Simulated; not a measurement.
Nudged elastic band run: CH$_{6}$BNSi

Input:

```yaml
crystal:
  periodic: [false, false, false]
  atoms:
    - { symbol: "N", position_ang: [-0.495764, 1.505429, 0.069383] }
    - { symbol: C, position_ang: [0.258723, 0.248924, 0.301375] }
    - { symbol: B, position_ang: [-0.552691, -1.032391, 0.732226] }
    - { symbol: Si, position_ang: [0.328478, -1.136003, -0.921813] }
    - { symbol: H, position_ang: [0.141866, 2.179548, -0.387784] }
    - { symbol: H, position_ang: [-0.697057, 1.932577, 0.99006] }
    - { symbol: H, position_ang: [1.186299, 0.37259, 0.860832] }
    - { symbol: H, position_ang: [-1.291379, -1.345088, 1.563062] }
    - { symbol: H, position_ang: [-0.399034, -1.03192, -2.137245] }
    - { symbol: H, position_ang: [1.603658, -1.744867, -1.067196] }
basis:
  gaussian: { orbitals: STO-3G }
hamiltonian:
  xc: hf
neb:
  order_check: false
  images: 5
  f_tol: 0.05
  max_iterations: 60
  spring: 20.0
  final_atoms:
    - { symbol: "N", position_ang: [-0.21439763, 1.63826523, 0.48876681] }
    - { symbol: C, position_ang: [0.318467, 0.25535133, 0.40372208] }
    - { symbol: B, position_ang: [-0.47712665, -1.01789234, 0.82401702] }
    - { symbol: Si, position_ang: [0.29032917, -1.07857981, -0.8918676] }
    - { symbol: H, position_ang: [0.3125081, 2.22357513, -0.18308464] }
    - { symbol: H, position_ang: [-1.17853129, 1.63730417, 0.11611827] }
    - { symbol: H, position_ang: [1.30763245, 0.2232092, 0.85918976] }
    - { symbol: H, position_ang: [-1.27394016, -1.32132076, 1.60309832] }
    - { symbol: H, position_ang: [-0.56425661, -0.97845016, -2.02339621] }
    - { symbol: H, position_ang: [1.56241461, -1.63266298, -1.19366381] }
  initial_path:
    images:
      - { positions_ang: [[-0.495764, 1.505429, 0.069383], [0.258723, 0.248924, 0.301375], [-0.552691, -1.032391, 0.732226], [0.328478, -1.136003, -0.921813], [0.141866, 2.179548, -0.387784], [-0.697057, 1.932577, 0.99006], [1.186299, 0.37259, 0.860832], [-1.291379, -1.345088, 1.563062], [-0.399034, -1.03192, -2.137245], [1.603658, -1.744867, -1.067196]] }
      - { positions_ang: [[-0.41967995, 1.48679048, 0.09294182], [0.30948525, 0.25426107, 0.33500019], [-0.56220887, -0.9943987, 0.74387806], [0.39708886, -1.03228034, -0.94843943], [0.10316349, 2.09958623, -0.50918411], [-0.79990542, 1.8624305, 0.9513932], [1.24474857, 0.3719026, 0.91437104], [-1.27959937, -1.37662303, 1.54819428], [-0.45166505, -0.91044654, -2.09212778], [1.54167148, -1.81242328, -1.03312727]] }
      - { positions_ang: [[-0.3435959, 1.46815197, 0.11650064], [0.36024749, 0.25959814, 0.36862538], [-0.57172674, -0.95640639, 0.75553012], [0.46569973, -0.92855769, -0.97506586], [0.06446098, 2.01962447, -0.63058422], [-0.90275383, 1.792284, 0.91272641], [1.30319815, 0.3712152, 0.96791007], [-1.26781975, -1.40815805, 1.53332657], [-0.5042961, -0.78897309, -2.04701056], [1.47968496, -1.87997955, -0.99905854]] }
      - { positions_ang: [[-0.26751184, 1.44951345, 0.14005946], [0.41100974, 0.26493521, 0.40225057], [-0.5812446, -0.91841409, 0.76718217], [0.53431059, -0.82483503, -1.00169229], [0.02575847, 1.9396627, -0.75198432], [-1.00560225, 1.72213749, 0.87405961], [1.36164772, 0.3705278, 1.02144911], [-1.25604012, -1.43969308, 1.51845885], [-0.55692715, -0.66749963, -2.00189334], [1.41769844, -1.94753583, -0.96498982]] }
      - { positions_ang: [[-0.24980711, 1.51243071, 0.25629524], [0.38016216, 0.26174058, 0.40274107], [-0.54653862, -0.95157351, 0.78612712], [0.45298345, -0.90941662, -0.96508406], [0.12134168, 2.03430018, -0.5623511], [-1.06324526, 1.69385972, 0.6214125], [1.34364263, 0.3214216, 0.96736266], [-1.2620068, -1.40023564, 1.54667201], [-0.5593703, -0.77114981, -2.00906096], [1.46593716, -1.84257822, -1.04121448]] }
      - { positions_ang: [[-0.23210237, 1.57534797, 0.37253102], [0.34931458, 0.25854596, 0.40323158], [-0.51183263, -0.98473292, 0.80507207], [0.37165631, -0.99399822, -0.92847583], [0.21692489, 2.12893765, -0.37271787], [-1.12088827, 1.66558194, 0.36876538], [1.32563754, 0.2723154, 0.91327621], [-1.26797348, -1.3607782, 1.57488516], [-0.56181346, -0.87479999, -2.01622859], [1.51417588, -1.7376206, -1.11743915]] }
      - { positions_ang: [[-0.21439763, 1.63826523, 0.48876681], [0.318467, 0.25535133, 0.40372208], [-0.47712665, -1.01789234, 0.82401702], [0.29032917, -1.07857981, -0.8918676], [0.3125081, 2.22357513, -0.18308464], [-1.17853129, 1.63730417, 0.11611827], [1.30763245, 0.2232092, 0.85918976], [-1.27394016, -1.32132076, 1.60309832], [-0.56425661, -0.97845016, -2.02339621], [1.56241461, -1.63266298, -1.19366381]] }
```

Launched with:

```bash
$ dft run input.yaml --threads 1 --pin off --max-ram 2048MiB --backend cpu --events-out ev --progress --plain --runs-dir out
```

Output, in part (warnings, iteration lines, the closing report on the highest movable image, with atoms numbered from 0):

```
NEB end point (image 0): max|allowed force component| = 5.322e-3 eV/Å (the criterion of neb.relax_end_points is 1.000e-2)
NEB end point (image 6): max|allowed force component| = 8.048e-3 eV/Å (the criterion of neb.relax_end_points is 1.000e-2)
NEB iter   1: max|band force component| = 1.150e1 eV/Å  barrier→ = 2.5176 eV  barrier← = 2.4207 eV  Δτ_max = 0.1992 Å  (205 SCF iters)
NEB iter   2: max|band force component| = 1.332e0 eV/Å  barrier→ = 0.7185 eV  barrier← = 0.6217 eV  Δτ_max = 0.1999 Å  (161 SCF iters)
NEB iter   3: max|band force component| = 1.870e0 eV/Å  barrier→ = 0.4491 eV  barrier← = 0.3523 eV  Δτ_max = 0.0914 Å  (156 SCF iters)
NEB iter   4: max|band force component| = 5.100e-1 eV/Å  barrier→ = 0.3873 eV  barrier← = 0.2905 eV  Δτ_max = 0.0548 Å  (135 SCF iters)
NEB iter   5: max|band force component| = 7.018e-1 eV/Å  barrier→ = 0.4029 eV  barrier← = 0.3061 eV  CI = image 2  Δτ_max = 0.1905 Å  (130 SCF iters)
NEB iter   6: max|band force component| = 8.646e-1 eV/Å  barrier→ = 0.4985 eV  barrier← = 0.4017 eV  CI = image 2  Δτ_max = 0.0977 Å  (145 SCF iters)
NEB iter   7: max|band force component| = 3.261e-1 eV/Å  barrier→ = 0.4768 eV  barrier← = 0.3800 eV  CI = image 2  Δτ_max = 0.0340 Å  (135 SCF iters)
NEB iter   8: max|band force component| = 1.064e-1 eV/Å  barrier→ = 0.4700 eV  barrier← = 0.3732 eV  CI = image 2  Δτ_max = 0.1071 Å  (129 SCF iters)
NEB iter   9: max|band force component| = 2.199e-1 eV/Å  barrier→ = 0.4611 eV  barrier← = 0.3643 eV  CI = image 2  Δτ_max = 0.0425 Å  (144 SCF iters)
NEB iter  10: max|band force component| = 1.659e-1 eV/Å  barrier→ = 0.4587 eV  barrier← = 0.3619 eV  CI = image 2  Δτ_max = 0.0537 Å  (132 SCF iters)
NEB iter  11: max|band force component| = 6.583e-2 eV/Å  barrier→ = 0.4562 eV  barrier← = 0.3594 eV  CI = image 2  Δτ_max = 0.0367 Å  (131 SCF iters)
NEB iter  12: max|band force component| = 7.664e-2 eV/Å  barrier→ = 0.4548 eV  barrier← = 0.3580 eV  CI = image 2  Δτ_max = 0.0183 Å  (130 SCF iters)
NEB iter  13: max|band force component| = 3.542e-2 eV/Å  barrier→ = 0.4542 eV  barrier← = 0.3574 eV  CI = image 2  Δτ_max = 0.0366 Å  (132 SCF iters)
NEB iter  14: max|band force component| = 1.321e-1 eV/Å  barrier→ = 0.4533 eV  barrier← = 0.3565 eV  CI = image 2  Δτ_max = 0.0733 Å  (25 SCF iters)
NEB iter  15: max|band force component| = 5.006e-2 eV/Å  barrier→ = 0.4527 eV  barrier← = 0.3559 eV  CI = image 2  Δτ_max = 0.0421 Å  (125 SCF iters)
NEB iter  16: max|band force component| = 2.663e-2 eV/Å  barrier→ = 0.4526 eV  barrier← = 0.3558 eV  CI = image 2  Δτ_max = 0.0000 Å  (374 SCF iters)
Total energy: -11006.64702089 eV, -404.4868174444 hartree
Atom 0 at    -0.245250     1.578949     0.254563 Å, force     0.010335    -0.018726     0.001652 eV/Å
Atom 1 at     0.320977     0.255032     0.325451 Å, force    -0.004589     0.001437     0.006019 eV/Å
Atom 2 at    -0.503757    -1.000953     0.760999 Å, force    -0.003947     0.000185    -0.002431 eV/Å
Atom 3 at     0.334773    -1.138091    -0.910731 Å, force    -0.001883    -0.004083     0.002153 eV/Å
Atom 4 at     0.100518     2.263354    -0.405372 Å, force    -0.006311     0.007722     0.004121 eV/Å
Atom 5 at    -1.044102     1.841776     0.815809 Å, force    -0.000813     0.010388    -0.004389 eV/Å
Atom 6 at     1.292743     0.216156     0.830482 Å, force     0.002317     0.000849    -0.007575 eV/Å
Atom 7 at    -1.323388    -1.254040     1.534303 Å, force     0.000876    -0.000191     0.000957 eV/Å
Atom 8 at    -0.464112    -1.096554    -2.085151 Å, force     0.002016    -0.000216    -0.000954 eV/Å
Atom 9 at     1.614697    -1.716830    -1.117452 Å, force     0.001999     0.002634     0.000447 eV/Å
Dipole moment:     0.020258    -0.094260    -0.103912 e Å
```

It converged. The band force fell under the threshold earlier too, but the program's further tests of the path sent the band on. Another band between the same ends (5 images) ends at a top of the same energy, where a vibrational analysis finds 1 clearly imaginary mode. Limits of this set-up: minimal basis.

Final band (atoms are numbered from 1 in the order of the input):

```tsv
image	path coordinate (Å)	energy (kJ/mol)	height of N1 over the plane of its neighbours (Å)
0	0.00	0.0	-0.43
1	0.34	10.1	-0.32
2	0.67	43.7	0.02
3	0.95	20.8	0.32
4	1.23	12.0	0.42
5	1.51	10.1	0.43
6	1.79	9.3	0.43
```

Time of the run: 39 s on 1 thread of Arm Neoverse V1, on a shared host, peak memory 0.08 GiB.
